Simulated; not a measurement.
A geometry relaxed with B3LYP-D3(BJ)/def2-TZVP, charge 0, multiplicity 1:

```xyz
8

C      1.7862     0.5685     0.0674
C      0.7165     0.0335    -0.0299
C     -0.6042    -0.5765    -0.1622
O     -1.6253     0.1368     0.5257
H      2.7368     1.0331     0.1622
H     -0.5957    -1.5784     0.2703
H     -0.8453    -0.6820    -1.2272
H     -1.5690     1.0649     0.2717
```

**Question.** Write the SMILES and the bond lengths and angles.

**Answer.** `C#CCO`
Bonded distances (Å): C1–C2 1.200, C1–H5 1.062, C2–C3 1.461, C3–O4 1.423, C3–H6 1.091, C3–H7 1.097, O4–H8 0.964. Angles (°): C2–C1–H5 179.3, C1–C2–C3 178.1, C2–C3–O4 113.3, C2–C3–H6 109.9, C2–C3–H7 109.1, O4–C3–H6 105.9, O4–C3–H7 111.1, H6–C3–H7 107.3, C3–O4–H8 108.3.
